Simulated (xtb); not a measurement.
Al(Me)2(OH) (C2H7AlO), SMILES [CH3][Al]([CH3])[OH]. All values are semi-empirical tight-binding results from xtb (GFN2-xTB unless named), good for trends rather than for accurate numbers. Geometry: GFN2-xTB. The isomer is the one that the SMILES or the coordinates give; other isomers of the formula were not compared. The values are those of a single conformer.

For metal compounds this method's bond lengths and energies can be far off.

```json
{
  "point_group_as_xtb_finds_it": "C2",
  "orbital_gap": "4.23 eV",
  "zero_point_energy": "51.2 kcal/mol",
  "G − E(el) at 298.15 K (modified RRHO)": "31.8 kcal/mol"
}
```
